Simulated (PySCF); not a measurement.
## [Pm(ox)]+ at several levels of theory

Computed with PySCF 2.14.0 (density fitting, no spin-orbit coupling) at the geometry relaxed with PBE0:

```xyz
7
[Pm(ox)]+ (singlet in the valence; each metal's 4f electrons, 4 of them, lie in its core potential, out of spins and levels)
Pm    0.0000    0.0000   -0.8392
O     1.2550    0.0000    0.7815
O    -1.2550    0.0000    0.7815
C     0.7849    0.0000    2.0695
C    -0.7849    0.0000    2.0695
O     1.4458    0.0000    3.0437
O    -1.4458    0.0000    3.0437
```

```csv
level,basis,state,HOMO (eV),gap (eV),charge on Pm1 (e),population of f-type functions on Pm1 (polarisation alone where 4f lies in the core),dipole about the centre of mass (D),largest force component (eV/Å)
PBE0,"Pm lcecp-1-SVP with ECP50, O def2-SVP, C def2-SVP",singlet,-11.98,4.21,1.55,0.08,11.95,0.00
wB97X,the same,singlet,-14.21,8.54,1.59,0.09,12.74,0.09
PBE0,"Pm lcecp-1-TZVP with ECP50, O def2-TZVP, C def2-TZVP",singlet,-11.96,4.23,1.72,0.09,12.31,0.45
```

In the lcecp rows the 4f levels are missing from HOMO and gap, and the state counts the valence alone.

Charges are Mulliken's, which hang on the basis. The relaxation used the grid (50, 194), these runs (75, 302) or, all-electron (x2c bases, spin-free X2C Hamiltonian), (99, 590).

**Question.** What does BLYP with Pm lcecp-1-SVP with ECP50, O def2-SVP, C def2-SVP give here?

**Answer.** state singlet, HOMO (eV) -10.40, gap (eV) 1.93, charge on Pm1 (e) 1.37, population of f-type functions on Pm1 (polarisation alone where 4f lies in the core) 0.08, dipole about the centre of mass (D) 10.66, largest force component (eV/Å) 1.37. Time: 11 s on 2 threads of Intel(R) Xeon(R) Platinum 8488C (Sapphire Rapids), on a shared host, from an already converged density.

In the first row's basis the gap widens with exact exchange: 1.9 eV for BLYP (none); 4.2 eV for PBE0 (a fixed share); 8.5 eV for wB97X (rising or full at long range).

An lcecp potential fixes the number of 4f electrons, so in runs with it no electron can move into or out of that shell.
